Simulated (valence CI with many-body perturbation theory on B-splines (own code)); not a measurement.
# A CI+MBPT run for Es92+

Computed by configuration interaction combined with many-body perturbation theory (CI+MBPT): five valence electrons over a frozen Dirac-Fock core [He], radial functions for each j: 11 s, 11 p, 10 d, 8 f, 5 g, 2 h, with the one-electron correlation potential Σ1 (screened to all orders), the two-electron term Σ2, the three-electron term Σ3, Breit, model QED; selected single and double excitations, second order for the rest, scaled by the run's own slope (own B-spline code, finite nucleus).

Command, and the settings that its task file holds:

```sh
python run_cv.py task.json out
```

```
atom Es  Z=99  mass_number=252  rms_radius_fm=5.8505
core [He]
valence 2s2 2p3
avg = 1
basis = M
breit = 1
cap = 32000
capref = 2000
cscale = 1
de = 0.0
dress = 0
eps = 2e-08
extrap = 1
h = 0.27
hh = 1
l2 = 3
lcore = 6
maxit = 60
n2 = 5
natural = 1
nlev = 150
nno = [5, 5, 5, 4, 2, 1]
nroot = 36
nsp = [6, 6, 5, 4, 3, 1]
pt2 = 1
qed = 1
rpa = 1
s1 = 1
s2 = 1
s3 = 1
screen = 1
tol = 2e-05
whole = 1
```

Question: Roughly how long does this run take on one core of AMD EPYC 9B45 (Zen 5), and how much memory?

Answer: 73 s on 1 thread of AMD EPYC 9B45 (Zen 5), on a shared host, peak memory 1.1 GiB.

Log. The first blocks belong to the next ion, which gives the ionisation energy. Fields: 2J, parity (1 odd), roots, reference size, generating configurations, candidates as configurations/state functions, variational space P, stored matrix elements, Davidson steps; e2 is the range of second-order energies in hartree. The first line gives the box (bohr), its intervals, the orbitals and the steps of their self-consistent field. Window is the range of levels sought, series limit the energy at which the first omitted orbital would enter, core excitation an estimate of the first excitation out of the core, left out the lowest levels not solved, and shifts from estimates the range by which levels moved from their first estimate, all in cm⁻¹.

```
rmax 1.6 intervals 54 orbitals 83 references ['2s2 2p3', '2s 2p4', '2p5'] scf 2 t 0.3
2J=0 par=0 roots 2 ref 28 generators 3 cand 5650/7803 P 2304/3200 nnz 1.4e+06 it 4
2J=0 par=0 roots 2 ref 28 generators 3 cand 3372/4631 P 3235/4630 nnz 2.7e+06 it 4
   second order: generators 4 cand 2441/3201 e2 -0.00001 -0.00000
reference levels 1264, estimated 772, window 229932823 1/cm; series limit 229932823, core excitation 919874368
2J=3 par=1 roots 36 ref 159 generators 24 cand 83143/600019 P 2029/7276 nnz 5.1e+06 it 5
2J=3 par=1 roots 36 ref 159 generators 26 cand 85414/626056 P 6821/31996 nnz 4.6e+07 it 7
   second order: generators 41 cand 106398/900093 e2 -0.03742 -0.00884
2J=5 par=1 roots 36 ref 151 generators 24 cand 100587/986515 P 1909/7260 nnz 6.1e+06 it 6
2J=5 par=1 roots 36 ref 151 generators 27 cand 104287/1036759 P 6176/31979 nnz 5e+07 it 7
   second order: generators 41 cand 114536/1246951 e2 -0.04809 -0.01819
2J=1 par=1 roots 35 ref 101 generators 25 cand 82051/396777 P 2610/7195 nnz 4.3e+06 it 6
2J=1 par=1 roots 35 ref 101 generators 28 cand 85392/417946 P 9036/31998 nnz 4e+07 it 7
   second order: generators 42 cand 93894/474512 e2 -0.03346 -0.00814
2J=5 par=0 roots 36 ref 157 generators 25 cand 93693/841494 P 1981/7269 nnz 5.9e+06 it 6
2J=5 par=0 roots 36 ref 157 generators 27 cand 95928/868486 P 6353/31986 nnz 5e+07 it 9
   second order: generators 40 cand 102915/1039085 e2 -0.03536 -0.01715
2J=1 par=0 roots 35 ref 102 generators 27 cand 83328/398764 P 2642/7191 nnz 4.3e+06 it 6
2J=1 par=0 roots 35 ref 102 generators 31 cand 86604/419951 P 9237/31993 nnz 4e+07 it 8
   second order: generators 43 cand 90394/444860 e2 -0.03282 -0.00696
2J=3 par=0 roots 36 ref 157 generators 23 cand 84472/619332 P 2009/7271 nnz 5.5e+06 it 7
2J=3 par=0 roots 36 ref 157 generators 25 cand 90214/675760 P 6720/31998 nnz 4.7e+07 it 8
   second order: generators 38 cand 97063/785351 e2 -0.03319 -0.01418
2J=7 par=1 roots 23 ref 113 generators 17 cand 81991/907706 P 1919/7205 nnz 5.6e+06 it 5
2J=7 par=1 roots 23 ref 113 generators 19 cand 84397/950317 P 6099/31978 nnz 4.9e+07 it 8
   second order: generators 30 cand 98164/1236527 e2 -0.03659 -0.01892
2J=7 par=0 roots 19 ref 110 generators 17 cand 81984/906906 P 1927/7199 nnz 5.3e+06 it 5
2J=7 par=0 roots 19 ref 110 generators 20 cand 85730/976693 P 6019/31998 nnz 4.9e+07 it 7
   second order: generators 28 cand 93140/1161321 e2 -0.03523 -0.01531
2J=9 par=0 roots 9 ref 67 generators 10 cand 55237/599993 P 1780/6399 nnz 3.6e+06 it 4
2J=9 par=0 roots 9 ref 67 generators 12 cand 57632/650866 P 5927/31995 nnz 4.6e+07 it 5
   second order: generators 17 cand 64548/839628 e2 -0.01751 -0.00731
2J=9 par=1 roots 10 ref 65 generators 7 cand 45199/537623 P 1602/6398 nnz 3.9e+06 it 5
2J=9 par=1 roots 10 ref 65 generators 8 cand 46198/559955 P 5267/31999 nnz 5.7e+07 it 7
   second order: generators 12 cand 49616/653669 e2 -0.01596 -0.00755
2J=11 par=1 roots 4 ref 33 generators 4 cand 29423/333618 P 1768/6398 nnz 3e+06 it 5
2J=11 par=1 roots 4 ref 33 generators 4 cand 28386/329751 P 5147/31997 nnz 5.8e+07 it 5
   second order: generators 7 cand 33053/428845 e2 -0.00587 -0.00189
2J=11 par=0 roots 1 ref 27 generators 1 cand 9318/108271 P 1334/6399 nnz 4.7e+06 it 5
2J=11 par=0 roots 1 ref 27 generators 2 cand 12776/144564 P 3755/28838 nnz 1.2e+08 it 5
   second order: generators 2 cand 10355/122125 e2 -0.00010 -0.00010
left out: unestimated 241925952, estimated 237695629, shifts from estimates -36074 to 105
operators 0.1
```

The Davidson iterations converged.

The last digits are not significant, and no measured levels were compared; by estimate large intervals hold to a few tenths of a per cent, small ones and those within an open d or f shell to about a per cent. Among the levels kept, up to 7900 cm⁻¹ of a level comes from second order outside the variational space, and about a tenth of that is noise between levels of different J, which matters for small intervals.

| Item | Value |
| --- | --- |
| Valence energy | -6800.832 hartree |
| Ionisation energy | 31130 eV (NIST: 31100 ± 400 eV (theoretical)) |
| Reference configurations for the orbitals | 2s2 2p3, 2s 2p4, 2p5 |
| Radial orbitals | 83 |
| Box radius | 1.606 bohr |
| Largest variational space | 31999 |
| Lowest levels | (2s^2 2p1/2^2 2p3/2) J=3/2 0.0, (2s^2 2p1/2 2p3/2^2) J=3/2 420.0, (2s^2 2p1/2 2p3/2^2) J=5/2 421.4, (2s^2 2p1/2 2p3/2^2) J=1/2 428.0, (2s 2p1/2^2 2p3/2^2) J=5/2 461.5, (2s 2p1/2^2 2p3/2^2) J=1/2 473.6, (2s 2p1/2^2 2p3/2^2) J=3/2 473.7, (2s^2 2p3/2^3) J=3/2 850.0, (2s 2p1/2 2p3/2^3) J=3/2 [a] 885.4, (2s 2p1/2 2p3/2^3) J=5/2 888.5, (2s 2p1/2 2p3/2^3) J=1/2 897.1, (2s 2p1/2 2p3/2^3) J=3/2 [b] 897.2, (2p1/2^2 2p3/2^3) J=3/2 943.0, (2s^2 2p1/2^2 3s) J=1/2 1135.0 Ry |

Levels are named by their leading jj configuration (3d3/2^4 stands for four electrons in 3d with j = 3/2), which in mixed levels can hold well under half, so a name can repeat and another be missing. Letters in brackets count levels of one name in rising energy.
